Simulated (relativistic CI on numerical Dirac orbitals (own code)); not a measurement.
**Db¹⁵⁺: q coefficients and field-shift factors**

Calculated at this level of theory: Dirac-Coulomb-Breit CI, separate exchange-only KLI orbitals for each configuration, derivatives by finite differences, unscaled Slater integrals, QED left out (own radial code, finite nucleus).

CI space (outside the closed core [Xe] 4f14 5d10 6p6): 5f⁴6s², 5f⁶, 5f⁵6s, 5f³6s²7s, 5f²6s²7s². Levels of other configurations are missing.

With x = (α/α₀)² − 1 an excitation energy changes as ω = ω₀ + qx; K = 2q/ω₀ is the relative enhancement. Terms are leading LS components, so labels can repeat. The field-shift factor is F = δν/δ⟨r²⟩ for the transition from the lowest level.

Lowest level 5f⁴6s² ⁵I4.

```
     Level  ω₀ (cm⁻¹)  q (cm⁻¹)        K  F (GHz/fm²)
5f⁴6s² ³F2    20764.5     -4908   -0.473         1.19
5f⁴6s² ⁵I5    24583.2     27850     2.27           12
5f⁴6s² ⁵I6    38550.8     33290     1.73         15.6
5f⁴6s² ³G4    38839.3     21060     1.08         11.8
5f⁴6s² ⁵F1    40386.7     24840     1.23         13.2
5f⁴6s² ³K7    44633.4     29190     1.31         15.2
5f⁴6s² ⁵F3    46210.9     24960     1.08           14
5f⁴6s² ⁵G2    47443.1     24280     1.02         13.9
5f⁴6s² ³K8    48508.6     26230     1.08         14.8
5f⁴6s² ⁵G3    49540.2     24650    0.995         14.2
5f⁴6s² ⁵S2    52192.9     28200     1.08         15.7
5f⁴6s² ³P0    57067.5     -1668  -0.0585         5.83
5f⁴6s² ³G5    59321.9     29450    0.993         17.1
5f⁴6s² ³K6    63284.6     49190     1.55         23.9
5f⁴6s² ⁵F4    66791.5     38090     1.14         20.7
5f⁴6s² ⁵I7    69054.5     55040     1.59         26.4
5f⁴6s² ⁵I8    73956.9     55790     1.51         27.3
5f⁴6s² ⁵G4    77187.1     50790     1.32           26
5f⁴6s² ⁵D1    77725.7     26550    0.683         17.9
5f⁴6s² ⁵F2    78850.3     51910     1.32         26.7
5f⁴6s² ³F4    79803.7     31280    0.784         20.3
5f⁴6s² ³G3    79953.8     52940     1.32         27.2
5f⁴6s² ⁵G5    81064.2     46120     1.14         25.1
```

At this charge energies of transitions that change n are usually good to better than 1 %, and those within a shell (Δn = 0) to a few per cent. Terms inside the open d or f shell come out 10 to 20 % too wide with unscaled integrals. Levels and lines within the n = 5 or 6 shells can be off by up to 10 % or somewhat more, and those that change n by about 2 %, since core polarisation is missing.
